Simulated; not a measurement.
The gradient vanishes at this geometry of Hf2O (point group C2v).

```xyz
3

Hf     1.4489     0.3738     0.0000
O     -0.4437     0.7347     0.0000
Hf    -1.0050    -1.1084     0.0000
```
Charge 0, spin multiplicity 1.

**Question.** Minimum or saddle, according to PBE-D3(BJ)/def2-TZVP with def2 ECPs, restricted as run?

**Answer.** Minimum. Modes (cm⁻¹): 126, 426, 628. The finite-difference Hessian keeps the D3 coordination weights fixed. Spin–orbit coupling is left out, which matters for heavy atoms. The multiplicity was held at 1; other spin states were not compared, and one may lie lower.
